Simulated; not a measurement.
Values are calculated unless marked as measured or tabulated.
Problem. Coulomb parameter of the 4f shell of the promethium ion Pm+ in the model configuration [Xe] 4f4.5 6s1.5, as a second difference U = [E(n + 0.5) + E(n - 0.5) - 2 E(n)] / (0.5)^2 with all orbitals relaxed. "Bare": the charge of the atom changes with n. "Screened": the 6s shell takes up the change at fixed total charge, which measures U(4f,4f) + U(6s,6s) - 2 U(4f,6s). Code: a radial shooting solver on a logarithmic mesh with Libxc functionals. Model: Dirac Kohn-Sham, PBE, spin-unpolarised, spherical densities, point nucleus; open shells are shared between the two j in proportion to 2j + 1. Estimate both.

Solution. U(bare) = 14.577 eV, U(screened by 6s) = 6.272 eV.

Cost: 5 timed runs behind this needed 0.15 to 0.17 s of wall time each (median 0.16 s), on one thread (processor not recorded).
